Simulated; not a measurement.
Valence configurations of neutral francium (all share [Rn]). All-electron calculation, Dirac Kohn-Sham, PBEsol, spin-unpolarised, spherical densities, point nucleus; open shells are shared between the two j in proportion to 2j + 1. Program: a radial shooting solver on a logarithmic mesh with Libxc functionals. Energies are relative to 7s1; eigenvalues in eV.

valence	E (eV)	e(5f5/2)	e(5f7/2)	e(6d3/2)	e(6d5/2)	e(7p1/2)
7s1	0.000	-	-	-	-	-
7s0.5 7p0.5	0.785	-	-	-	-	-1.118
5f0.5 7s0.5	1.333	-0.276	-0.276	-	-	-
7p1	1.576	-	-	-	-	-1.403
6d1	1.920	-	-	-0.656	-0.579	-
5f1	3.067	-0.426	-0.426	-	-	-

NIST lists [Rn] 7s1 as the ground configuration; this level of theory agrees among the configurations tried. The energies are those of spherical spin-averaged densities, not of single terms.

Timing: 6 timed runs behind this needed 0.28 to 0.59 s of wall time each (median 0.29 s), on one thread (processor not recorded).
